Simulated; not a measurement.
Reactions of C$_{2}$H$_{6}$MgO, SMILES `C[CH2][Mg][OH]`.

Isolated molecules relaxed with PBE0-D4/def2-TZVP; ΔE leaves out vibrations. CCSD(T)/CBS is the MP2 limit (def2-TZVPP, def2-QZVPP) plus CCSD(T) − MP2 in def2-TZVPP, frozen cores. This one scheme is used for every species. DFT in def2-TZVPP. For Mg outer-core shells are correlated without core-valence functions, which leaves a few kJ/mol of doubt a bond. One conformer a species, not always the lowest.

```tsv
reaction	ωB97M-V (eV)	B2PLYP (eV)	CCSD(T)/CBS(def2) (eV)
`C[CH2][Mg][OH]` + `OB([SiH3])Cl` → `COB([SiH3])Cl` + `[CH3][Mg][OH]`	0.26	0.25	0.27
`C[CH2][Mg][OH]` + `[CH3][MgH]` → `C[CH2][Mg][CH3]` + `[OH][MgH]`	0.02	0.02	-0.01
`C[CH2][Mg][OH]` + `CS[SiH]` → `CC[Si]SC` + `[OH][MgH]`	-0.12	-0.02	-0.06
`C[CH2][Mg][OH]` + `COB(N)O` → `COB(N)OC` + `[CH3][Mg][OH]`	0.30	0.31	0.34
`C[CH2][Mg][OH]` + CH₃OH → `C[O][Mg][OH]` + ethane	-1.49	-1.56	-1.51
`C[CH2][Mg][OH]` + CH₄ → `C[CH2][Mg][CH3]` + H₂O	1.50	1.57	1.48
```

Largest T1 diagnostic: 0.016, for `CS[SiH]`.

Wall-clock times of runs on species here: PBE0-D4/def2-TZVP vibrational analysis (15 runs), 0.8 s to 3.1 min each. They ran on 2 to 8 threads of various AMD EPYC and Arm Neoverse processors (where recorded). Some shared hosts; development build.
